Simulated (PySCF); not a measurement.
Unknowns

Theoretical values (PySCF 2.14.0 with density-fitted response routines): shieldings: GIAO PBE0/pcSseg-1, geometry: GFN2-xTB. Fast rotation and ring inversion assumed for equivalent nuclei, isolated molecule, non-relativistic, single conformer.

Scale: ¹H (31.72 ppm) and ¹³C (186.93 ppm) against TMS (reference shieldings calculated alike). Where no couplings were computed, multiplicities follow the n + 1 count of equivalent neighbours, and m marks all less simple cases (inequivalent or close neighbours, rings, F or P nearby). Shifts are as computed. Against solution values, carbons near 30 ppm lie about +3 ppm off and those near 130 ppm about +5 ppm (rms about the fit 2.1 ppm; single classes can miss by 10 ppm). Of 1328 compounds with measured shifts, 309 miss one by over three times the rms of a fit or turn the order of signals round; such compounds aren't used in these exercises. Signals without a measured value on file couldn't be tested in this way; 1H shifts scatter by 0.2 ppm about their fit, and single ones miss by 0.5 ppm.

**Question.** C₈H₉N. ¹H NMR (600 MHz, computed): δ 6.50 (m, 1H), 6.33 (d, 1H), 2.82 (m, 1H), 2.11 (m, 1H), 1.97 (m, 1H), 1.81 (m, 1H), 1.50 (m, 1H), 1.44 (m, 1H), 1.21 (m, 1H). ¹³C{¹H} NMR (computed): δ 145.9 (CH), 144.4 (CH), 127.1 (C), 58.5 (CH2), 46.0 (CH), 41.4 (C), 34.5 (CH2), 28.5 (CH2). Give a structure.

**Answer.** `N#C[C@@]12C=C[C@@H](CC1)C2`. Rings plus π bonds: 5 (2 rings in the answer). 8 carbon signals for 8 carbons: no two carbons are equivalent. Carbon types of the structure: 2 × C, 3 × CH, 3 × CH2, which accounts for all hydrogens. δC 145.9, 144.4: alkene CH; the olefinic region. δC 127.1: nitrile carbon; this is the usual window of a C≡N carbon, which has no attached hydrogen. δC 46.0: allylic sp3 CH; saturated and bonded to C and H only. δH 2.82: hydrogen on an allylic sp3 CH; allylic position.

This is the structure that produced the data. Such data don't tell enantiomers apart.

**Question.** C₈H₉N. ¹H NMR (400 MHz, computed): δ 8.83 (d, 1H), 7.90 (m, 1H), 7.45 (d, 1H), 7.23 (m, 1H), 6.25 (m, 1H), 5.52 (m, 1H), 5.22 (m, 1H), 3.71 (d, 2H). ¹³C{¹H} NMR (computed): δ 166.5 (C), 155.1 (CH), 148.7 (CH), 142.1 (CH), 129.2 (CH), 125.8 (CH), 120.0 (CH2), 51.0 (CH2). Identify the compound.

**Answer.** 3-(2-pyridyl)-1-propene (SMILES C=CCc1ccccn1). Rings plus π bonds: 5 (1 ring in the answer). 8 carbon signals for 8 carbons: no two carbons are equivalent. Carbon types of the structure: 1 × C, 5 × CH, 2 × CH2, which accounts for all hydrogens. δC 155.1: aromatic CH next to a ring nitrogen; the adjacent pyridine-type nitrogen withdraws density from it. δC 148.7: alkene CH; an sp2 carbon of a C=C bond. δC 120.0: terminal =CH2 carbon; an sp2 carbon of a C=C bond. δH 8.83: hydrogen on an aromatic CH next to a ring nitrogen; ring current plus the neighbouring ring nitrogen.

The data come from this structure; uniqueness wasn't tested.

**Question.** C₂H₈OSi₂. ¹H NMR (500 MHz, computed): δ 5.02 (s, 3H), 4.82 (m, 1H), 1.02 (m, 2H), 0.39 (m, 2H). ¹³C{¹H} NMR (computed): δ -2.0. Give a structure.

**Answer.** `C1[SiH](O[SiH3])C1`. Rings plus π bonds: 1 (1 ring in the answer). 1 carbon signal for 2 carbons: some carbons are equivalent by symmetry or fast rotation. Carbon types of the structure: 2 × CH2, leaving 4 H on heteroatoms. δC -2.0: three-membered-ring carbon; carbons of three-membered rings are unusually shielded. δH 5.02: hydrogen on a silicon bonded to O. δH 4.82: hydrogen on a silicon bonded to 2 C, O, in a 3-membered ring. δH 1.02, 0.39: hydrogen on a three-membered-ring carbon; cyclopropane-type protons are shielded by the ring.

This is the structure that produced the data.

Run times: 3 timed runs behind this (PBE0/pcSseg-1 NMR shielding; inputs of 13 to 18 atoms) needed 10 to 35 s of wall time each, on one thread of Arm Neoverse V2. The hosts were shared with other jobs, which can slow a run.
